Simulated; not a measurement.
What each rung costs, and what it gives

The pair of Cu⁺ (SMILES [Cu+], atom 1) and CH3NO (SMILES NC=O, atoms 2–7), both closed shells, in one local arrangement (a lower one may exist), relaxed at PBE0-D4/def2-TZVP:

Cu1  (0.144, 0.075, -2.968)
N2  (0.223, -0.090, 1.116)
C3  (-0.279, 0.066, -0.084)
O4  (0.413, -0.053, -1.112)
H5  (1.201, -0.314, 1.236)
H6  (-0.355, 0.011, 1.935)
H7  (-1.346, 0.307, -0.124)
(Å)

Interaction energies are counterpoise-corrected; the time is that of the whole pair.

Program: an electronic-structure code. Basis: as named in each row. Cores are frozen in the correlated methods. The 3s and 3p shells of Cu and Zn are frozen; filled d shells are correlated. B3LYP uses VWN-RPA correlation. Extrapolation: Hartree–Fock as exp(−7.88 √X), correlation as X^−2.97.

Times are rough, for one single point on 4 threads of a shared host (Arm Neoverse V1).

The estimate by CCSD(T) at an estimated basis limit (MP2 extrapolated from triple and quadruple zeta, plus CCSD(T) − MP2 in triple zeta) is -2.486 eV.

```json
{"method": "SPW92", "basis": "def2-SVP", "time (s)": "under 1", "interaction energy (eV)": "-3.185", "method less estimate": "-0.699"}
{"method": "PBE-D4", "basis": "def2-SVP", "time (s)": "under 1", "interaction energy (eV)": "-2.752", "method less estimate": "-0.266"}
{"method": "B3LYP-D4", "basis": "6-31G", "time (s)": "under 1", "interaction energy (eV)": "-2.974", "method less estimate": "-0.488"}
{"method": "HF", "basis": "STO-3G", "time (s)": "under 1", "interaction energy (eV)": "-2.163", "method less estimate": "0.323"}
{"method": "PBE0-D4", "basis": "def2-SVP", "time (s)": "1", "interaction energy (eV)": "-2.572", "method less estimate": "-0.086"}
{"method": "PBE-D4", "basis": "def2-TZVPPD", "time (s)": "2", "interaction energy (eV)": "-2.819", "method less estimate": "-0.333"}
{"method": "revPBE-D4", "basis": "def2-TZVPPD", "time (s)": "2", "interaction energy (eV)": "-2.648", "method less estimate": "-0.162"}
{"method": "BLYP-D4", "basis": "def2-TZVPPD", "time (s)": "2", "interaction energy (eV)": "-2.817", "method less estimate": "-0.331"}
{"method": "CCSD(T)", "basis": "def2-SVP", "time (s)": "3", "interaction energy (eV)": "-2.164", "method less estimate": "0.322"}
{"method": "PBE0-D4", "basis": "def2-TZVPPD", "time (s)": "3", "interaction energy (eV)": "-2.615", "method less estimate": "-0.129"}
{"method": "B3LYP-D4", "basis": "def2-TZVPPD", "time (s)": "3", "interaction energy (eV)": "-2.676", "method less estimate": "-0.190"}
{"method": "HSE06-D4", "basis": "def2-TZVPPD", "time (s)": "3", "interaction energy (eV)": "-2.608", "method less estimate": "-0.122"}
{"method": "r2SCAN-D4", "basis": "def2-TZVPPD", "time (s)": "4", "interaction energy (eV)": "-2.863", "method less estimate": "-0.377"}
{"method": "wB97M-V", "basis": "def2-SVP", "time (s)": "5", "interaction energy (eV)": "-2.555", "method less estimate": "-0.069"}
{"method": "wB97X-V", "basis": "def2-TZVPPD", "time (s)": "7", "interaction energy (eV)": "-2.570", "method less estimate": "-0.084"}
{"method": "B2PLYP", "basis": "def2-TZVPPD", "time (s)": "8", "interaction energy (eV)": "-2.539", "method less estimate": "-0.052"}
{"method": "B97M-V", "basis": "def2-TZVPPD", "time (s)": "9", "interaction energy (eV)": "-2.809", "method less estimate": "-0.323"}
{"method": "wB97M-V", "basis": "def2-TZVPPD", "time (s)": "9", "interaction energy (eV)": "-2.548", "method less estimate": "-0.062"}
{"method": "PBE-D4", "basis": "STO-3G", "time (s)": "10", "interaction energy (eV)": "-3.776", "method less estimate": "-1.290"}
{"method": "MP2", "basis": "def2-QZVPPD", "time (s)": "14", "interaction energy (eV)": "-2.475", "method less estimate": "0.011"}
{"method": "CCSD(T)", "basis": "def2-TZVPPD", "time (s)": "100", "interaction energy (eV)": "-2.333", "method less estimate": "0.154"}
```

No T1 diagnostic of these runs exceeds 0.023.
